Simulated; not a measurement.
Reactions of `N[Si](N)(F)Cl`.

Gas-phase electronic energies from the program, PBE0-D4/def2-TZVP geometries. CBS: MP2 limit from def2 TZ/QZ plus the TZ coupled-cluster correction, frozen cores. This one scheme is used for every species. DFT in def2-TZVPP. B3LYP here is the variant with VWN-RPA as its local correlation; programs differ in this. Elements past krypton have def2 core potentials. For Br, Nb outer-core shells are correlated without core-valence functions, which leaves a few kJ/mol of doubt a bond. Scalar relativity is left out up to krypton. One conformer a species, not always the lowest.

| reaction | CCSD(T)/CBS(def2) (kJ/mol) |
| --- | --- |
| `N[Si](N)(F)Cl` + `N#C[SiH2]N[SiH3]` → `N#C[Si](N)(N)Cl` + `F[SiH2]N[SiH3]` | 4 |
| `N[Si](N)(F)Cl` + `COCN` → `CO[Si](N)(F)Cl` + `NCN` | ? |
| `N[Si](N)(F)Cl` + `C=C` → `C=C[Si](N)(N)F` + HCl | 103 |
| `N[Si](N)(F)Cl` + `BCCBr` → `N[Si](F)(Cl)Br` + `BCCN` | 16 |
| `N[Si](N)(F)Cl` + `C[SiH](Cl)[SiH2]O` → `N[Si](F)(Cl)Cl` + `C[SiH](N)[SiH2]O` | 39 |
| `N[Si](N)(F)Cl` + `[NH]=[Nb]([F])([Cl])[Cl]` → `N[Si](F)(Cl)Cl` + `[NH]=[Nb]([NH2])([F])[Cl]` | ? |

Fill in the missing values. (Best estimate.)

Computed: `N[Si](N)(F)Cl` + `COCN` → `CO[Si](N)(F)Cl` + `NCN`: -25.6 kJ/mol; `N[Si](N)(F)Cl` + `[NH]=[Nb]([F])([Cl])[Cl]` → `N[Si](F)(Cl)Cl` + `[NH]=[Nb]([NH2])([F])[Cl]`: +39.0 kJ/mol.

Largest T1 diagnostic: 0.020, for `[NH]=[Nb]([NH2])([F])[Cl]`.

Wall times of runs on species here: PBE0-D4/def2-TZVP vibrational analysis (14 runs), 1.5 s to 2.9 min each. They ran on 2 to 4 threads of various AMD EPYC, Arm Neoverse and Intel Xeon processors (where recorded), plus one NVIDIA H100 GPU for one of the runs. Some shared hosts and GPUs; development build.
